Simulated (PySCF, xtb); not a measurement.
trans-dichloroethylene (C₂H₂Cl₂), SMILES Cl/C=C/Cl.

Harmonic wavenumbers (cm⁻¹) from GFN2-xTB (xtb) at its own minimum, in rising order: 207, 218, 328, 678, 783, 820, 951, 1148, 1218, 1621, 3083, 3091.

### Question
What does PBE-D3(BJ)/def2-SVP run with PySCF give at its own minimum? (The exact figures need the calculation; the answer reports its results.)

### Answer
210, 229, 346, 744, 823, 841, 880, 1154, 1229, 1606, 3143, 3148. Paired by order, the mean absolute difference is 32 cm⁻¹ and the zero-point energies are 20.2 and 20.5 kcal/mol.
